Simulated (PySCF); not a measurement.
H₂ClSi, charge +1, singlet, geometry from GFN2-xTB (a state made from the parent by changing its charge). Base run: TPSS/6-31G** in PySCF.

Here is a job for PySCF.
```python
from pyscf import gto, scf, dft

mol = gto.M(
    atom='''
Si   -0.942696    0.010125   -0.027079
Cl    0.980993   -0.010537    0.028179
H    -1.725989    1.238659   -0.066547
H    -1.753149   -1.201289   -0.033390
''',
    basis='6-31g**',
    charge=1,
    spin=0,
    verbose=5,
)

mf = dft.RKS(mol)
mf.xc = 'tpss'
mf.kernel()
mf.analyze()
```

Each row names what was changed in the base input (with any setting that the change needs).

```
change                                    E (Eh)  HOMO (eV)  HOMO-LUMO gap (eV)  core-seconds (rough)
------------------------------------  ----------  ---------  ------------------  --------------------
base                                  -750.59284     -14.94                4.56                     5
functional = b3lyp                    -750.58115     -15.85                6.04                     3
functional = wb97x_v                  -750.42908     -18.50               11.10                    60
functional = b3lyp5                   -750.45844     -15.76                6.03                     3
functional = blyp                            ___     -14.60                4.25                     3
functional = hse06                    -750.30314     -15.71                5.71                    10
functional = pbe0                     -750.26948     -16.12                6.50                     3
functional = b97m_v                          ___        ___                 ___                    60
functional = m062x                           ___        ___                 ___                     5
functional = blyp; dispersion = d3bj  -750.54451     -14.60                4.25                     3
functional = wb97x                           ___     -18.50                 ___                     7
functional = pw6b95                   -751.16236     -16.20                6.60                     4
functional = b97-1                    -750.47461     -15.84                6.17                     3
```

Fill in the missing entries.


- functional = blyp, E (Eh): -750.53866
- functional = b97m_v, E (Eh): -750.35398
- functional = b97m_v, HOMO (eV): -15.19
- functional = b97m_v, HOMO-LUMO gap (eV): 4.85
- functional = m062x, E (Eh): -750.49793
- functional = m062x, HOMO (eV): -17.36
- functional = m062x, HOMO-LUMO gap (eV): 8.69
- functional = wb97x, E (Eh): -750.53622
- functional = wb97x, HOMO-LUMO gap (eV): 11.13

Total energies compare only within one method and basis.
